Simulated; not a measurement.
Reactions of C2H5NTe, SMILES `C[Te]C=N`.

Gas-phase electronic energies from the program, PBE0-D4/def2-TZVP geometries. CBS: MP2 limit from def2 TZ/QZ plus the TZ coupled-cluster correction, frozen cores. This one scheme is used for every species. def2 core potentials past Kr. For Se, Te outer-core shells are correlated without core-valence functions, which leaves a few kJ/mol of doubt a bond. Scalar relativity is left out up to krypton. One conformer a species, not always the lowest.

(1) Order these by ΔE at CCSD(T)/CBS, lowest first. (An estimate is asked.)
A. `C[Te]C=N` + `CN(C)B[SiH3]` → `N=C[Te][SiH3]` + `CBN(C)C`
B. `C[Te]C=N` + `O[SiH2][SiH](O)F` → `C[Te][SiH](O)F` + `N=C[SiH2]O`
C. `C[Te]C=N` + `[CH3][Zn][CH2]O` → `[CH3][Zn][Te]C` + `N=CCO`
D. `C[Te]C=N` + CH₄ → `C[Te]C` + `C=N`
E. `C[Te]C=N` + `C[Te][SiH2]O` → `C[Te][Te]C` + `N=C[SiH2]O`
F. `C[Te]C=N` + `CC[Se]B(O)O` → `C[Te]B(O)O` + `CC[Se]C=N`
G. `C[Te]C=N` + `C=C(N)NC` → `C=C(N)[Te]C` + `CNC=N`

Largest T1 diagnostic: 0.014, for `N=C[Te][SiH3]`.

Results:

(1) C (-184.2 kJ/mol), A (-105.6 kJ/mol), B (-93.8 kJ/mol), E (-47.7 kJ/mol), G (-29.1 kJ/mol), F (+10.5 kJ/mol), D (+19.3 kJ/mol).

Wall times of runs on species here: PBE0-D4/def2-TZVP vibrational analysis (11 runs), 1.7 s to 3.5 min each. They ran on 2 to 4 threads of various AMD EPYC, Arm Neoverse and Intel Xeon processors (where recorded), plus one NVIDIA H100 GPU for one of the runs. Some shared hosts and GPUs; development build.
